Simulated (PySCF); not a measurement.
**Removing the step error of a finite difference**

System: H₂BBrO₂ (SMILES OB(O)Br), singlet, at a GFN2-xTB geometry. Level: PySCF with CAMB3LYP/6-31G*, polarisability. Sums are taken with unrounded values, so a last digit can differ.

Second differences of the energy in a field along z gave a polarisability along z of 23.726 bohr³ at step 0.005 and 23.806 bohr³ at step 0.05 (atomic units).

Extrapolate to zero step.

The leading error of a symmetric difference goes as h², so A(h) = A0 + c h². Then c = (23.806 - (23.726))/(0.05² - 0.005²) = 32.5 (atomic units) and A0 = 23.726 - c × 0.005² = 23.725 bohr³. The analytic value from the same program and level is 23.725 bohr³: the smaller step missed it by 0.001, the extrapolation by 0.000.
